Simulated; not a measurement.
Kinetic energies: the exact non-interacting value of the Kohn-Sham orbitals and orbital-free approximations, as 100 (|E| - |E exact|)/|E exact|, negative where the magnitude is too small. Species: Si3+ [Ne] 3s1; Rg [Rn] 5f14 6d10 7s1; B3+ [He]; Te+ [Kr] 4d10 5s2 5p3; Sb3+ [Kr] 4d10 5s2. Calculated with a radial shooting solver on a logarithmic mesh with Libxc functionals: non-relativistic Kohn-Sham, exchange-only PBE, spin-polarised, spherical densities, point nucleus. Every spin shell is full or empty, so the densities are truly spherical. Functionals are evaluated on that one density, not self-consistently.

functional          Si3+       Rg      B3+      Te+     Sb3+
exact (hartree)  286.703  40074.2  21.9356  6610.74  6310.98
Thomas-Fermi       -7.55    -4.14    -9.18    -5.23    -5.26
TF + vW/9          -0.45    -0.62    +1.93    -0.67    -0.67
TF + vW/5          +5.22    +2.20   +10.82    +2.97    +3.00
LC94               +0.19    +0.04    +1.49    +0.07    +0.07
APBEK              +0.32    +0.05    +1.37    +0.12    +0.12
revAPBEK           +0.71    +0.17    +2.26    +0.29    +0.30
Perdew 92          -0.44    -0.61    +1.95    -0.67    -0.66
Thakkar            +0.03    -0.86    +1.73    -0.59    -0.57
Pearson            -1.71    -0.74    -3.04    -0.91    -0.91
PG1               +26.69   +10.94   +54.01   +14.84   +14.97

Cost: 5 timed runs behind this took 0.11 to 0.57 s of wall time each (median 0.34 s), on one thread (processor not recorded).
